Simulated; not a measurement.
The same ligand exchange along the group B, Al, Ga, In.

Calculated with an electronic-structure code (gas phase, PBE0-D4/def2-TZVP geometries, no zero-point term in ΔE). CBS: MP2 limit from def2 TZ/QZ plus the TZ coupled-cluster correction, frozen cores. This one scheme is used for every species. def2 core potentials past Kr. For Ga, In outer-core shells are correlated without core-valence functions, which leaves a few kJ/mol of doubt a bond. Scalar relativity is left out up to krypton. One conformer a species, not always the lowest.

Q: Order these by ΔE at CCSD(T)/CBS, lowest first. (Best estimate.)
A. `[F][Al]([F])[SiH3]` + `N=C=O` → `O=C=[N][Al]([F])[F]` + SiH₄
B. `[F][In]([F])[SiH3]` + `N=C=O` → `O=C=[N][In]([F])[F]` + SiH₄
C. `FB(F)[SiH3]` + `N=C=O` → `O=C=NB(F)F` + SiH₄
D. `[F][Ga]([F])[SiH3]` + `N=C=O` → `O=C=[N][Ga]([F])[F]` + SiH₄

A: A (-29.9 kcal/mol), C (-28.0 kcal/mol), D (-6.7 kcal/mol), B (+2.6 kcal/mol).

Largest T1 diagnostic: 0.018, for `N=C=O`.

Wall-clock times of runs on species here: PBE0-D4/def2-TZVP vibrational analysis (10 runs), 9 s to 2.5 min each. They ran on 2 to 4 threads of various AMD EPYC and Arm Neoverse processors (where recorded). Some shared hosts; development build.
